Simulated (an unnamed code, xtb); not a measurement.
One start relaxed at several levels (xtb for GFN2-xTB, else the unnamed code in def2-TZVP; the unnamed code runs restricted): C4H8Si, drawn as CC1=C(C)[SiH2]1.

```xyz
13

C     -0.1702     0.5979    -0.3841
Si    -1.5556     0.2570     0.5866
C     -0.0459    -0.5710     0.4723
C      0.7958    -1.7069     0.9390
C      0.4563     1.4868    -1.4007
H     -1.6783     1.1455     1.7515
H     -2.6523    -0.3653    -0.1694
H      1.7760    -1.6787     0.4202
H      0.9545    -1.6240     2.0338
H      0.2841    -2.6644     0.7105
H     -0.1572     1.4811    -2.3250
H      0.5152     2.5204    -1.0020
H      1.4777     1.1214    -1.6328
```
Charge 0, spin multiplicity 1.

Bonds are judged by distance (1.2 times the sum of covalent radii, 1.32 for bridging hydrogen, 1.5 where pieces are held stiffly; atoms across a flat four-ring of two O, N, S or halogen bridges, and doubly bridged s-block atoms, are not joined).

```
level     first stationary point  lowering from it (kcal/mol)  final structure  point group   C–C bonds (Å)  C–Si bonds (Å)  C–H bonds (Å)  lowest mode (cm⁻¹)  rough cost (core-s, shared machine)
--------  ----------------------  ---------------------------  ---------------  -----------  --------------  --------------  -------------  ------------------  -----------------------------------
GFN2-xTB                 minimum                          0.0       same bonds          C2v  1.342 to 1.481  1.863 to 1.864          1.090                  73                                    -
PBE                      minimum                          0.0       same bonds          C2v  1.344 to 1.487           1.828          1.101                 114                                  500
PBE0                     minimum                          0.0       same bonds          C2v             [?]             [?]            [?]                 [?]                                  900
```

Estimate the withheld PBE0 entries.


- PBE0, C–C bonds (Å): 1.335 to 1.481
- PBE0, C–Si bonds (Å): 1.811
- PBE0, C–H bonds (Å): 1.093 to 1.094
- PBE0, lowest mode (cm⁻¹): 116

GFN2-xTB: Another start of this set ends 22.2 kcal/mol lower at this level (CC1=C[SiH2]C1; Cs).
PBE: Another start of this set ends 14.9 kcal/mol lower at this level (CC1=C[SiH2]C1; Cs).
PBE0: Another start of this set ends 16.3 kcal/mol lower at this level (CC1=C[SiH2]C1; Cs).
